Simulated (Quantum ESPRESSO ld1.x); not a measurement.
Values are calculated unless marked as measured or tabulated.
Species: Fr38+. Configuration: [Kr] 4d10 4f3 (the NIST ground configuration). Code: ld1.x of Quantum ESPRESSO 7.5. Model: non-relativistic Kohn-Sham, LDA (Slater exchange, VWN5 correlation), spin-unpolarised, spherical densities, point nucleus; relativity is left out, which matters for an element this heavy.

Unscreened Slater integrals over Kohn-Sham orbitals (hartree). Empty in this configuration: 5p, 5s.

integral     value
F0(5p,5p)   1.3645
F2(5p,5p)  0.72615
F0(5p,5s)   1.3704
G1(5p,5s)  0.93976
F0(5p,4f)   1.6730
F2(5p,4f)  0.55332
G2(5p,4f)  0.15108
G4(5p,4f)  0.14865
F0(5p,4d)   1.6492
F2(5p,4d)  0.58225
G1(5p,4d)  0.16293
G3(5p,4d)  0.16723
F0(5p,4p)   1.6394
F2(5p,4p)  0.59332
G0(5p,4p)  0.12763
G2(5p,4p)  0.16780
F0(5s,5s)   1.3768
F0(5s,4f)   1.6819
G3(5s,4f)  0.15110
F0(5s,4d)   1.6577
G2(5s,4d)  0.16903
F0(5s,4p)   1.6481
G1(5s,4p)  0.16545
F0(4f,4f)   2.7417
F2(4f,4f)   1.4667
F4(4f,4f)  0.96087
F6(4f,4f)  0.70428
F0(4f,4d)   2.5948
F2(4f,4d)   1.2933
F4(4f,4d)  0.83882
G1(4f,4d)   1.3112
G3(4f,4d)  0.90909
G5(4f,4d)  0.66932
F0(4f,4p)   2.5508
F2(4f,4p)   1.2722
G2(4f,4p)  0.96406
G4(4f,4p)  0.71668
F0(4d,4d)   2.5122
F2(4d,4d)   1.2860
F4(4d,4d)  0.87507
F0(4d,4p)   2.4722
F2(4d,4p)   1.2703
G1(4d,4p)   1.5509
G3(4d,4p)   1.0005
F0(4p,4p)   2.4420
F2(4p,4p)   1.2797

Derived for the open shells (J is the average intra-shell exchange parameter used in DFT+U). 4f: F4/F2 = 0.655, F6/F2 = 0.480, J = (286 F2 + 195 F4 + 250 F6)/6435 = 0.1217 hartree.

Cost: the run behind this took 0.88 s of wall time on one thread (processor not recorded).
